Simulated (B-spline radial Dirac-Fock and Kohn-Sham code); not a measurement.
## The L3 (2p3/2) hole of fermium ions: width and yield against charge

Model: one-electron (LDA, Dirac) transition rates at Dirac-Fock energies. Program: a radial B-spline solver. Tabulated ground configurations, configuration averages; single configurations, so decays that open only by mixing (as 1s 2s² with 1s 2p² in Be-like ions) are missing and such tiny yields are far too low.

| ion | configuration | radiative (eV) | non-radiative (eV) | yield |
| --- | --- | --- | --- | --- |
| Fm | [Rn] 5f12 7s2 | 5.28 | 5.04 | 0.511 |
| Fm⁺ | [Rn] 5f12 7s1 | 5.28 | 5.04 | 0.511 |
| Fm²⁺ | [Rn] 5f12 | 5.28 | 5.04 | 0.511 |
| Fm³⁺ | [Rn] 5f11 | 5.28 | 5.05 | 0.511 |
| Fm⁴⁺ | [Rn] 5f10 | 5.28 | 5.05 | 0.511 |
| Fm⁵⁺ | [Rn] 5f9 | 5.28 | 5.05 | 0.511 |
| Fm⁶⁺ | [Rn] 5f8 | 5.28 | 5.06 | 0.511 |
| Fm⁷⁺ | [Rn] 5f7 | 5.29 | 5.06 | 0.511 |

Values without a named source are computed, but for edge energies of neutral atoms, which are taken from tables.
